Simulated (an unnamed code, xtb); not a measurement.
One start, two levels: CH6F2Si2 (intended: SMILES FC[Si@H](F)[SiH3]), force-field geometry of the drawing.

```xyz
11

F      0.0101    -0.1628     2.2396
C     -0.5605    -0.9523     1.2598
Si     0.3452    -0.6989    -0.3529
F      1.9703    -1.1030    -0.1566
Si     0.1789     1.4402    -0.9725
H     -1.6263    -0.6720     1.1328
H     -0.4915    -2.0186     1.5579
H     -0.2521    -1.5546    -1.3886
H      0.8905     1.6384    -2.2438
H     -1.2394     1.7890    -1.1408
H      0.7749     2.2946     0.0652
```
Charge 0, spin multiplicity 1.

With GFN2-xTB in xtb the first stationary point (very flat minimum (lowest mode 12 cm⁻¹; its symmetry is not resolved)) lies 31.60 kJ/mol below the start; the intended bonds are there; point group C1.

Q: What does PBE0/def2-TZVP, restricted as run in the unnamed code give from the same start?

A: The same connectivity: the first stationary point (minimum) lies 22.78 kJ/mol below the start; the intended bonds are there; point group C1.
Distances (Å): F1–C2 1.390, C2–Si3 1.889, C2–H6 1.097, C2–H7 1.096, Si3–F4 1.607, Si3–Si5 2.345, Si3–H8 1.489, Si5–H9 1.487, Si5–H10 1.488, Si5–H11 1.485; angles (°): F1–C2–Si3 111.6, F1–C2–H6 108.3, F1–C2–H7 108.2, Si3–C2–H6 109.9, Si3–C2–H7 111.0, H6–C2–H7 107.7, C2–Si3–F4 109.1, C2–Si3–Si5 111.8, C2–Si3–H8 106.5, F4–Si3–Si5 109.4, F4–Si3–H8 107.3, Si5–Si3–H8 112.5, Si3–Si5–H9 109.9, Si3–Si5–H10 108.4 (the first ones only).  Bonds are judged by distance (1.2 times the sum of covalent radii, 1.32 for bridging hydrogen, 1.5 where pieces are held stiffly; atoms across a flat four-ring of two O, N, S or halogen bridges, and doubly bridged s-block atoms, are not joined).
